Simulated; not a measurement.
Consider the hydrogenolysis of a B–Si bond: `FCO[SiH2]BCl` + H₂ → `BCl` + `FCO[SiH3]`.

Calculated with an electronic-structure code (gas phase, PBE0-D4/def2-TZVP geometries, no zero-point term in ΔE). CCSD(T)/CBS is the MP2 limit (def2-TZVPP, def2-QZVPP) plus CCSD(T) − MP2 in def2-TZVPP, frozen cores. This one scheme is used for every species. Functionals use def2-TZVPP. Each species was taken in one conformer, which may not be the lowest.

```json
{"level": "B2PLYP", "ΔE (kcal/mol)": "-11.2"}
{"level": "PBE", "ΔE (kcal/mol)": "-7.6"}
```

Q: What does CCSD(T)/CBS give? (An estimate is asked.)

A: the program gave: -9.2 kcal/mol. The listed levels differ from it by -2.0, 1.6 kcal/mol.

Largest T1 diagnostic among the species: 0.013.

In def2-TZVPP, CCSD(T) changes the Hartree–Fock value by +6.9 kcal/mol (the triples alone add +1.3 kcal/mol) and MP2 changes it by +6.7 kcal/mol. The D4 term adds +2.4 kcal/mol with B3LYP and +1.4 kcal/mol with PBE0; it sums over pairs of atoms, weighted by their polarisabilities, and B3LYP, whose exchange is more repulsive, gets the larger term. From PBE to PBE0 (25 % exact exchange), in def2-TZVPP and without D4, ΔE moves by −1.7 kcal/mol.

B3LYP here is the variant with VWN-RPA as its local correlation; programs differ in this.

CCSD(T)/CBS has its own doubt, a few kJ/mol and more with outer-core shells, so smaller differences from it don't rank the levels.

Wall-clock times of runs on species here (2 to 11 atoms): PBE0-D4/def2-TZVPP single point (4 runs), 0.05 to 3.8 s each; CCSD(T)/def2-TZVPP single point (4 runs), 0.1 s to 3.1 min each. They ran on 2 to 4 threads of Arm Neoverse V1 or Intel Xeon Platinum 8259CL (where recorded). Some hosts were shared, so the times are rough. The program was a development build.
